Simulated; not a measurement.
Spin states of SiH2(Me)2, started from a rough parent molecule geometry. Each multiplicity (1, 3) was relaxed separately from this start (or a copy with other small noise):

```xyz
11

Si     0.1013    -0.6048    -0.4811
C      1.4643     0.6020    -0.0566
C     -1.5162    -0.0630     0.4838
H      0.4131    -1.9631    -0.1957
H     -0.1928    -0.4901    -1.9328
H      1.2179     1.6149    -0.3068
H      2.3700     0.3263    -0.5621
H      1.7019     0.5410     1.0368
H     -2.3212    -0.7503     0.2081
H     -1.8246     0.9241     0.2320
H     -1.4139    -0.1371     1.5744
```

Charge 0. Energies are electronic, without zero-point terms. Runs at multiplicity 5 are not shown (unconverged, doubtful or too high), so this orders the listed states alone. The multiplicity alone is fixed; the spatial state is the one that the search reached.

Results with PBE0/def2-TZVP (unrestricted):

| state | ΔE (kcal/mol) | <S²> | point group | bonding | Hessian |
|---|---|---|---|---|---|
| singlet | 0.0 | 0.00 | C2v | same bonds, tetrahedral | minimum |
| triplet | 89.4 | 2.01 | C1 | complex of CH5Si + CH3 (closest contact C···H 3.0 Å), C[SiH2].[CH3] | very flat minimum (lowest mode 15 cm⁻¹; its symmetry is not resolved) |

- singlet: distances Si1–C2 1.873 Å, Si1–C3 1.873 Å, Si1–H4 1.491 Å, Si1–H5 1.491 Å; angles at Si1 107, 109, 109, 109, 109, 112°.
- triplet: distances Si1–C2 1.874 Å, Si1–H4 1.491 Å, Si1–H5 1.491 Å; angles at Si1 109, 112, 112°.

triplet: Which piece holds the spin is not read from the run.
triplet: Distances between the pieces and their soft modes are only loosely converged.
